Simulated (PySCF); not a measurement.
**Magnetic susceptibility: `[H][Al]([H])([H])<-[As](C)(C)C`, C$_{3}$H$_{12}$AlAs**

Cartesian coordinates in Å; atom numbers follow the order of the lines, from 1:
```xyz
17

Al    0.0191    0.0285   -2.7025
As    0.0094   -0.0147   -0.1018
C     0.7021    1.5674    0.8324
C    -1.7254   -0.1849    0.8028
C     1.0083   -1.4145    0.8492
H     0.6365    1.4434    1.9132
H     0.1276    2.4452    0.5359
H     1.7427    1.7307    0.5523
H    -2.3758    0.6357    0.5004
H    -2.1993   -1.1216    0.5097
H    -1.6053   -0.1670    1.8858
H     0.6393   -2.3949    0.5485
H     2.0638   -1.3503    0.5855
H     0.8990   -1.3046    1.9281
H     1.5841    0.0380   -2.8765
H    -0.7661    1.3869   -2.8512
H    -0.7601   -1.3235   -2.9118
```

The calculation used PySCF, GIAO BLYP/def2-SVP magnetisability, rotational g tensor and spin-rotation constants, non-relativistic, gas phase. Geometry: GFN2-xTB.

The calculation is non-relativistic, which matters for the atoms heavier than Zn.

Q: What are the magnetisability and the molar susceptibility?

A: Isotropic -1479 × 10⁻³⁰ J/T², or -89.1 × 10⁻⁶ cm³/mol; principal values -1485, -1483, -1470 × 10⁻³⁰ J/T², anisotropy 14 × 10⁻³⁰ J/T² (root of half the summed squared differences of the principal values). The susceptibility is in cgs units.

Q: Split it along the inertial axes a, b, c into diamagnetic and paramagnetic parts about the centre of mass, with the quadrupole moment.

A: 
| axis | χ (10⁻⁶ cm³/mol) | diamagnetic (10⁻⁶ cm³/mol) | paramagnetic (10⁻⁶ cm³/mol) | summed x² of all electrons (Å²) | quadrupole Θ (D Å) |
| --- | --- | --- | --- | --- | --- |
| a | -88.6 | -544.3 | 455.7 | 151.0 | -5.94 |
| b | -89.4 | -912.6 | 823.2 | 64.1 | +2.97 |
| c | -89.4 | -912.6 | 823.2 | 64.1 | +2.97 |

Anisotropies 2χaa − χbb − χcc = +1.6 and 2χbb − χaa − χcc = -0.8 × 10⁻⁶ cm³/mol. Θ is traceless in Buckingham's convention.

Q: And the rotational g tensor?

A: 
| axis | rotational constant (GHz) | g | nuclear part | electronic part |
| --- | --- | --- | --- | --- |
| a | 3.1690 | -0.0140 | 0.6645 | -0.6785 |
| b | 1.5639 | -0.0102 | 0.5947 | -0.6048 |
| c | 1.5630 | -0.0101 | 0.5943 | -0.6045 |

Prolate top; isotopes 27Al, 75As, 12C, 1H; no vibrational averaging.

The PySCF run behind this (17 atoms in its input) needed 46 s of wall time on one thread of AMD EPYC 7R43, with a peak memory of 0.66 GiB. The host was shared, so the time is rough.
